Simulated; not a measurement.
A set of 12 reactions (group exchange), with CCSD(T)/CBS values in kJ/mol:

| reaction | ΔE |
| --- | --- |
| `CBN[SiH2]C` + `[NH2][ZnH]` → `C[SiH2][Zn][NH2]` + `CBN` | 22.2 |
| `O[SiH2][BH][ZnH]` + `[SiH3]Cl` → `Cl[SiH2][ZnH]` + `B[SiH2]O` | -20.4 |
| `F[SiH]([SiH3])Cl` + `CC` → `CC[SiH](F)[SiH3]` + HCl | 106.5 |
| `[Cl][GeH2][GeH3]` + `[SiH3][SiH2][SiH2][GeH3]` → `[GeH3][SiH2][SiH2][SiH2][GeH2][GeH3]` + HCl | 31.7 |
| `CC(Cl)B(F)F` + `C=CF` → `FB(F)F` + `C=CC(C)Cl` | -192.8 |
| `C=C[SiH2][SiH3]` + `BN(C)C=C` → `BN(C=C)[SiH2][SiH3]` + `C=CC` | -61.7 |
| `C[NH][Al]([CH3])[F]` + `CF` → `[CH3][Al]([F])[CH2]F` + CH₃NH₂ | 116.4 |
| `[SiH3]C[SiH2]C=S` + `FCSS` → `S=C[SiH2]S` + `FCSC[SiH3]` | -32.0 |
| `[SiH3]C[O][SnH3]` + `C=C[SiH3]` → `C=C([SiH3])C[SiH3]` + `[OH][SnH3]` | -74.7 |
| `CSC[CH2][AlH2]` + `B[SiH2]N` → `N[SiH2]B[CH2][AlH2]` + `CSC` | -87.4 |
| `C[NH][Ga]([Cl])[Cl]` + `C#CCCCC` → `C#[C][Ga]([Cl])[Cl]` + `CCCCNC` | 58.2 |
| `BNC(=O)S` + CH₃OH → `O=C(S)CO` + `BN` | -10.8 |

Program: an electronic-structure code. Geometries: PBE0-D4/def2-TZVP. ΔE: electronic, gas phase. CBS: MP2 limit from def2 TZ/QZ plus the TZ coupled-cluster correction, frozen cores. This one scheme is used for every species. DFT in def2-TZVPP. B3LYP here is the variant with VWN-RPA as its local correlation; programs differ in this. def2 core potentials past Kr. For Ga, Ge, Sn outer-core shells are correlated without core-valence functions, which leaves a few kJ/mol of doubt a bond. Scalar relativity is left out up to krypton. Each species was taken in one conformer, which may not be the lowest. Close contacts that the SMILES don't draw, and that count in the energies: Al···S 2.49 Å in `CSC[CH2][AlH2]`; H···Al 1.86 Å in `N[SiH2]B[CH2][AlH2]`.

Problem. Give the mean, mean absolute and largest difference (level minus CCSD(T)/CBS, kJ/mol) for: r2SCAN-D4, ωB97X-V, B2PLYP, PBE, r2SCAN, B3LYP, MP2/def2-TZVPP, SCS-MP2/def2-TZVPP, CCSD/def2-TZVPP, CCSD(T)/def2-TZVPP, HF/def2-QZVPP, MP2/def2-QZVPP, MP2/CBS(def2), CCSD/CBS(def2). (An estimate is asked.)

Solution. The program gave:
```csv
level,mean,mean absolute,largest
r2SCAN-D4,0.9,4.4,-13.3
ωB97X-V,2.9,4.5,14.8
B2PLYP,3.2,4.0,18.4
PBE,-0.2,9.6,24.0
r2SCAN,1.4,5.4,-13.4
B3LYP,4.8,8.2,27.3
MP2/def2-TZVPP,-0.5,4.0,-10.8
SCS-MP2/def2-TZVPP,2.4,4.7,11.0
CCSD/def2-TZVPP,1.4,3.1,6.7
CCSD(T)/def2-TZVPP,0.1,2.1,-6.6
HF/def2-QZVPP,10.8,13.9,50.5
MP2/def2-QZVPP,-0.4,4.2,-11.4
MP2/CBS(def2),-0.6,4.1,-11.4
CCSD/CBS(def2),1.3,1.8,5.7
```

The largest T1 diagnostic in the set is 0.016, for `BNC(=O)S` (customary mark 0.02).

CCSD(T)/CBS is a level of theory with its own doubt, and the functionals carry their triple-zeta basis error, so these figures describe this set and don't rank the functionals.

Wall times of runs on species here (2 to 20 atoms): PBE0-D4/def2-TZVPP single point (47 runs), 0.2 to 12 s each on 2 to 8 threads, plus one NVIDIA H100 GPU for 4 of the runs; wB97X-V/def2-TZVPP single point (47 runs), 0.6 to 16 s each on 2 to 8 threads, plus one NVIDIA H100 GPU for 4 of the runs; CCSD(T)/def2-QZVPP single point (8 runs), 0.95 s to 4.8 min each on 2 to 4 threads; PBE0-D4/def2-TZVP vibrational analysis (39 runs), 1.5 s to 4.9 min each on 2 to 8 threads, plus one NVIDIA H100 GPU for 2 of the runs. They ran on various AMD EPYC, Arm Neoverse and Intel Xeon processors (where recorded). Some hosts and some GPUs were shared with other jobs. The program was a development build.
